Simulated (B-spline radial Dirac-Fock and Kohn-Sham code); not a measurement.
**Ionisation of each subshell: Pu²⁹⁺**

System: plutonium as Pu²⁹⁺, configuration 1s2 2s2 2p6 3s2 3p6 3d10 4s2 4p6 4d10 4f14 5s2 5p3; nuclear rms radius 5.8948 fm (A = 244).

Level of theory: Dirac-Fock energy differences between relaxed states, corrected for Breit and QED terms; a radial finite-basis atomic code. Correlation and solid-state effects are left out. Energies are counted from the vacuum level. Not every subshell is listed.

All terms are in eV, carry their sign (relaxation lowers the binding energy) and add up to the binding energy; ⟨r⟩ is the mean radius of the orbital in the initial state.

| subshell | −ε (Koopmans) | relaxation | Gaunt | retardation | QED | binding energy | ⟨r⟩ (bohr) |
| --- | --- | --- | --- | --- | --- | --- | --- |
| K (1s) | 123516.2 | -90.89 | -572.96 | 55.50 | -276.71 | 122631.2 | 0.013 |
| L1 (2s) | 24113.9 | -48.84 | -70.71 | 5.56 | -46.45 | 23953.4 | 0.055 |
| L2 (2p1/2) | 23275.1 | -55.14 | -118.82 | 11.15 | -4.16 | 23108.1 | 0.044 |
| L3 (2p3/2) | 19007.0 | -48.35 | -74.55 | 17.93 | -6.18 | 18895.9 | 0.055 |
| M1 (3s) | 6807.3 | -22.61 | -14.52 | 1.19 | -10.95 | 6760.4 | 0.142 |
| M2 (3p1/2) | 6426.3 | -24.67 | -24.15 | 1.89 | -1.31 | 6378.1 | 0.134 |
| M3 (3p3/2) | 5424.9 | -20.87 | -14.78 | 3.73 | -1.68 | 5391.3 | 0.152 |
| M4 (3d3/2) | 4829.1 | -24.37 | -11.07 | 1.14 | 0.74 | 4795.5 | 0.131 |
| M5 (3d5/2) | 4629.6 | -23.28 | -7.92 | 1.24 | 0.24 | 4599.9 | 0.137 |
| N1 (4s) | 2369.0 | -5.74 | -3.78 | 0.35 | -2.97 | 2356.8 | 0.307 |
| N3 (4p3/2) | 1922.7 | -4.62 | -3.56 | 0.98 | -0.41 | 1915.1 | 0.339 |
| N4 (4d3/2) | 1644.5 | -4.97 | -2.26 | 0.23 | 0.21 | 1637.8 | 0.334 |
| N5 (4d5/2) | 1594.1 | -4.57 | -1.49 | 0.26 | 0.09 | 1588.4 | 0.344 |
| N6 (4f5/2) | 1230.6 | -5.40 | -0.44 | -0.01 | 0.20 | 1224.9 | 0.327 |
| N7 (4f7/2) | 1217.2 | -5.18 | -0.08 | 0.00 | 0.15 | 1212.1 | 0.332 |
| O1 (5s) | 1066.1 | -0.63 | -1.20 | 0.12 | -0.90 | 1063.5 | 0.600 |
| O2,3 (5p) | 939.0 | -0.51 | -1.35 | 0.26 | -0.11 | 937.3 | 0.665 |

For the deepest level, K (1s), the Breit terms make up -0.422 % of the binding energy, QED -0.226 % and orbital relaxation -0.074 %.

Going to the tabulated ground configuration of the next ion removes an electron from O2,3 (5p), computed at 937.3 eV. NIST lists 930 ± 50 eV as the ionisation energy of this species (theoretical), -7.27 eV from the computed value, within the stated uncertainty.
